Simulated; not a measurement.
Reactions of CH5GaO2Si, SMILES `[SiH3][Ga]1[O]C[O]1`.

Computed with an electronic-structure code on PBE0-D4/def2-TZVP structures; ΔE is electronic, products minus reactants. CCSD(T)/CBS is the MP2 limit (def2-TZVPP, def2-QZVPP) plus CCSD(T) − MP2 in def2-TZVPP, frozen cores. This one scheme is used for every species, atoms too. For atomizations the MP2-based limit and the directly extrapolated one differ by several kJ/mol either way, and by 10 to 25 for some Ge, Se and Sn compounds, so smaller differences from it don't rank the levels. No spin–orbit coupling; open shells (•) take unrestricted orbitals. Spin–orbit coupling would lower the free atoms: a little for C, O, Si; clearly for Ga. Bonds to Ga are less sure, by a few kJ/mol each and by 10 to 20 or more in all where they break to atoms, as the def2 sets lack core-valence functions. Scalar relativity is left out up to krypton. One conformer a species, not always the lowest.

(1) Order these by ΔE at CCSD(T)/CBS, lowest first. (Estimate.)
A. `[SiH3][Ga]1[O]C[O]1` + CH₄ → `[CH3][Ga]1[O]C[O]1` + SiH₄
B. `[SiH3][Ga]1[O]C[O]1` + `C[SiH2]B[SiH3]` → `[SiH3]B[SiH2][SiH3]` + `[CH3][Ga]1[O]C[O]1`
C. `[SiH3][Ga]1[O]C[O]1` → C• + Ga• + 5 H• + 2 O• + Si•
D. `[SiH3][Ga]1[O]C[O]1` + `CN(C)[SiH2]O` → `CN([SiH3])[SiH2]O` + `[CH3][Ga]1[O]C[O]1`

Largest T1 diagnostic: 0.018, for `[SiH3][Ga]1[O]C[O]1`.

Results:

(1) D (-22.6 kcal/mol), B (+2.6 kcal/mol), A (+7.7 kcal/mol), C (+819.5 kcal/mol).

Wall times of runs on species here (5 to 14 atoms): PBE0-D4/def2-TZVPP single point (8 runs), 0.25 to 10 s each on 2 to 4 threads, plus one NVIDIA H100 GPU for one of the runs; CCSD(T)/def2-TZVPP single point (8 runs), 0.55 s to 3.9 min each on 2 to 4 threads, plus one NVIDIA H100 GPU for one of the runs. They ran on various AMD EPYC and Arm Neoverse processors (where recorded). Some hosts and some GPUs were shared, so the times are rough. The program was a development build.
